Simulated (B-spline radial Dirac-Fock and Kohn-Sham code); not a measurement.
Photoemission from Np at 1810 eV, detector at θ = 45°, φ = 0°

System: the Np atom in the configuration [Rn] 5f4 6d1 7s2. Level of theory: Dirac-Hartree-Slater photoionisation with a Latter tail; cross sections with all multipoles, angular parameters from the dipole term and its interference with E2; a B-spline atomic structure program. Thresholds are tabulated edges, those marked * orbital energies of the model. For linearly polarised light dσ/dΩ = σ/(4π) [1 + β P₂(cos θ) + (δ + γ cos²θ) sin θ cos φ], with θ from the polarisation vector and φ the angle between the beam and the projection of the electron momentum on the plane normal to the polarisation. The dipole factor is 1 + βP₂ and the non-dipole term is the rest of the bracket. Open shells are filled statistically over j.

Input file task.json (cfg lists n, l and occupation; rrms is the nuclear radius in fm):

```json
{"items": [{
  "Z": 93,
  "q": 0,
  "cfg": [[1, 0, 2], [2, 0, 2], [2, 1, 6], [3, 0, 2], [3, 1, 6], [3, 2, 10], [4, 0, 2], [4, 1, 6], [4, 2, 10], [4, 3, 14], [5, 0, 2], [5, 1, 6], [5, 2, 10], [5, 3, 4], [6, 0, 2], [6, 1, 6], [6, 2, 1], [7, 0, 2]],
  "A": 237,
  "rrms": 5.7436,
  "do": "xps",
  "hv": [65.2, 74.8, 94.4, 100, 113.0, 139.0, 150, 158.0, 210.0, 239.0, 256.0, 300, 371.0, 400, 439.0, 472.0, 600, 659.0, 668.0, 699.0, 700.0, 722.0, 1380.0, 1810.0, 2000, 2984.4, 3360.0, 3870.0, 5980.0, 15000],
  "edges": {"K": 118669.0, "L1": 22427.0, "L2": 21600.0, "L3": 17610.0, "M1": 5739.0, "M2": 5366.0, "M3": 4435.0, "M4": 3849.0, "M5": 3664.0, "N1": 1501.0, "N2": 1328.0, "N3": 1085.0, "N4": 816.0, "N5": 771.0, "N6": 414.0, "N7": 403.0, "O1": 338.0, "O2": 274.0, "O3": 206.0, "O4": 109.0, "O5": 101.0}
}]}
```

Launch: `python xray2_run.py task.json out`

| subshell | threshold (eV) | σ (kb) | β | γ | δ | dipole factor | non-dipole term | dσ/dΩ (kb/sr) |
| --- | --- | --- | --- | --- | --- | --- | --- | --- |
| 4s | 1501.0 | 21.7 | 1.49 | 1.01 | 0.007 | 1.373 | +0.361 | 3.00 |
| 4p1/2 | 1328.0 | 20.6 | 0.83 | 0.60 | 0.108 | 1.207 | +0.288 | 2.45 |
| 4p3/2 | 1085.0 | 85.2 | 1.01 | 0.41 | 0.048 | 1.253 | +0.179 | 9.70 |
| 4d3/2 | 816.0 | 121 | 0.82 | 0.11 | 0.021 | 1.206 | +0.052 | 12.1 |
| 4d5/2 | 771.0 | 180 | 1.08 | 0.06 | 0.015 | 1.270 | +0.033 | 18.7 |
| 4f5/2 | 414.0 | 176 | 0.99 | 0.10 | 0.068 | 1.248 | +0.082 | 18.6 |
| 4f7/2 | 403.0 | 223 | 1.00 | 0.11 | 0.069 | 1.250 | +0.087 | 23.8 |
| 5s | 338.0 | 7.61 | 1.65 | 0.67 | 0.000 | 1.412 | +0.236 | 0.998 |
| 5p1/2 | 274.0 | 7.37 | 1.47 | 0.57 | -0.007 | 1.367 | +0.196 | 0.917 |
| 5p3/2 | 206.0 | 23.0 | 1.39 | 0.27 | -0.002 | 1.348 | +0.095 | 2.64 |
| 5d3/2 | 109.0 | 24.5 | 1.17 | 0.00 | 0.001 | 1.292 | +0.002 | 2.52 |
| 5d5/2 | 101.0 | 35.3 | 1.34 | -0.02 | 0.003 | 1.335 | -0.007 | 3.74 |
| 5f5/2 | 9.43* | 4.27 | 1.10 | 0.15 | 0.063 | 1.276 | +0.099 | 0.467 |
| 5f7/2 | 8.30* | 5.28 | 1.10 | 0.17 | 0.064 | 1.276 | +0.105 | 0.580 |
| 6s | 53.83* | 1.71 | 1.67 | 0.60 | -0.001 | 1.419 | +0.212 | 0.222 |
| 6p1/2 | 34.95* | 1.41 | 1.54 | 0.50 | -0.011 | 1.384 | +0.168 | 0.175 |
| 6p3/2 | 24.65* | 3.85 | 1.44 | 0.24 | -0.005 | 1.360 | +0.081 | 0.442 |
| 6d3/2 | 4.31* | 0.175 | 1.20 | 0.00 | 0.000 | 1.301 | -0.001 | 0.0181 |
| 6d5/2 | 3.69* | 0.226 | 1.37 | -0.03 | 0.002 | 1.342 | -0.008 | 0.0239 |
| 7s | 5.64* | 0.173 | 1.68 | 0.59 | -0.001 | 1.420 | +0.209 | 0.0224 |

Values without a named source are computed, but for edge energies of neutral atoms, which are taken from tables.
